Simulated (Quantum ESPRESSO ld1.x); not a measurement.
Species: the radium ion Ra+. Configuration: [Rn] 7s1 (the NIST ground configuration).

All-electron calculation, scalar-relativistic Kohn-Sham, Engel-Vosko exchange with Perdew-Wang LDA correlation, spin-unpolarised, spherical densities, point nucleus. Program: ld1.x of Quantum ESPRESSO 7.5.

Energy parts (hartree):
part                      energy
total                 -24977.937
kinetic                28902.576
electron-nucleus      -62824.005
Hartree                 9383.497
exchange-correlation    -440.005

Orbitals (lengths in bohr, moments of r in powers of bohr):
orbital  occ.  eigenvalue (hartree)      <r>
1s          2              -3831.35  0.01454
2s          2              -704.346  0.06115
2p          6              -592.966  0.05641
3s          2              -174.898   0.1577
3p          6              -143.625   0.1611
3d         10              -114.782   0.1463
4s          2              -43.0925   0.3437
4p          6              -32.8672   0.3686
4d         10              -21.9881   0.3841
4f         14              -10.2296   0.3876
5s          2              -9.12474   0.7320
5p          6              -6.08428   0.8257
5d         10              -2.76093   0.9945
6s          2              -1.49061    1.675
6p          6              -0.81586    2.081
7s          1              -0.28706    4.435

The highest occupied level is 7s at -7.811 eV. Summed over all electrons, <r^2> = 80.57 bohr^2, which gives a Langevin (diamagnetic) susceptibility term of -63.8 x 10^-6 cm^3/mol. For comparison, the ionisation energy in NIST's Atomic Spectra Database is 10.147 eV (measured). In exact Kohn-Sham theory the highest level is minus the ionisation energy, but local and semilocal functionals leave it too shallow, through self-interaction and a potential that decays too fast; potentials with the right tail come closer.

Beside tabulated values, note that spin-unpolarised runs miss the spin-polarisation part of the exchange energy of open shells, and scalar-relativistic runs lack spin-orbit coupling.

Time and hardware: the run behind this took 1.2 s on one thread (processor not recorded).
